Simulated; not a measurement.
Kinetic energies: the exact non-interacting value of the Kohn-Sham orbitals and orbital-free approximations, in hartree. Species: P4+ [Ne] 3s1; Tc [Kr] 4d5 5s2; Ra2+ [Rn]; Mg5+ [He] 2s2 2p3; Zn2+ [Ar] 3d10. Method: non-relativistic Kohn-Sham, LDA (Slater exchange, Perdew-Wang correlation), spin-polarised, spherical densities, point nucleus; computed with a radial shooting solver on a logarithmic mesh with Libxc functionals. Every spin shell is full or empty, so the densities are truly spherical. Functionals are evaluated on that one density, not self-consistently.

functional        P4+       Tc     Ra2+     Mg5+     Zn2+
exact         335.228  4199.49  23081.4  185.727  1773.69
Thomas-Fermi   310.38   3967.1    22052   170.00   1660.8
TF + vW        520.78   5800.2    29959   306.61   2535.3
TF + vW/9      333.76   4170.7    22930   185.18   1758.0
TF + vW/5      352.46   4333.7    23633   197.33   1835.7
LC94           335.96   4202.4    23090   185.88   1771.5
APBEK          336.37   4205.1    23095   186.02   1773.1
revAPBEK       337.65   4213.2    23125   187.03   1777.3
Perdew 92      333.81   4171.1    22932   185.21   1758.2
Thakkar        335.35   4177.8    22898   185.80   1763.6
Pearson        329.81   4159.0    22897   180.74   1750.4
LKT            442.70   5052.7    26624   259.99   2187.1
PG1            422.77   4871.4    25840   248.09   2101.1
Ernzerhof      336.24   4183.5    22976   187.59   1764.9

Time and hardware: 5 timed runs behind this needed 0.14 to 0.43 s of wall time each (median 0.23 s), on one thread of Arm Neoverse N1. The hosts were shared, so the times are rough.
